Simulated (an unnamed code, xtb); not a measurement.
## Relative energy of two isomers of CH4BrGeNSi

Structure X: `N#C[Si@@H]([GeH3])Br`, a singlet. Structure Y: `N#[C][Ge@@H]([SiH3])[Br]`, a singlet. Both are isolated molecules in the gas phase, relaxed with PBE0-D3(BJ)/def2-SVP.

Runs give these differences E(Y) − E(X): GFN2-xTB −0.580 eV; HF/STO-3G +0.155 eV (at GFN2-xTB geometries); r2SCAN-D4/def2-SVP +0.227 eV (at GFN2-xTB geometries).

Question: Which of the two would you expect CCSD(T)/def2-SVP + ΔMP2/def2-TZVPP electronic energies to favour?

Answer: Structure X; the calculation gives E(Y) − E(X) = +0.194 eV.

How the difference moves with the method:

```tsv
level	geometry	E(Y) − E(X) (eV)	departure from the last row (eV)	job, with rough time for the two
GFN2-xTB	GFN2-xTB	−0.580	−0.773	optimisation
HF/STO-3G	GFN2-xTB	+0.155	−0.039	single point, 1.2 s
r2SCAN-D4/def2-SVP	GFN2-xTB	+0.227	+0.033	single point, 5.4 s
PBE0-D3(BJ)/def2-SVP	PBE0-D3(BJ)/def2-SVP	+0.239	+0.046	optimisation, 80 s
HF/def2-SVP	PBE0-D3(BJ)/def2-SVP	+0.147	−0.047	part of the CCSD(T) run
MP2/def2-SVP	PBE0-D3(BJ)/def2-SVP	+0.208	+0.014	part of the CCSD(T) run
CCSD(T)/def2-SVP	PBE0-D3(BJ)/def2-SVP	+0.189	−0.005	single point
CCSD(T)/def2-SVP + ΔMP2/def2-TZVPP	PBE0-D3(BJ)/def2-SVP	+0.194		single point, 75 s
```

As drawn, Y has 1 C–Ge, 1 Br–Ge, 2 Si–H in place of 1 C–Si, 1 Br–Si, 2 Ge–H.

GFN2-xTB puts the two in the other order. The largest departure from CCSD(T)/def2-SVP + ΔMP2/def2-TZVPP is that of GFN2-xTB, 0.773 eV. The last row adds to CCSD(T) the change of the MP2 difference between the two basis sets, here +0.005 eV.

With thermal terms from frequencies at re-optimised GFN2-xTB minima (ideal gas, soft modes damped towards free rotors, one conformer each, 298.15 K, 1 atm): on the last row, ΔE + ΔZPE = +0.171, ΔH = +0.180, ΔG = +0.166 eV.

The correlated steps freeze 25 core orbitals; the filled d shell of Br and Ge is correlated, in a basis made for valence electrons. Codes used: unnamed code, xtb 6.7.1; the last row on 2 threads of Intel(R) Xeon(R) Platinum 8259CL CPU @ 2.50GHz (Skylake/Cascade Lake) on a shared host.
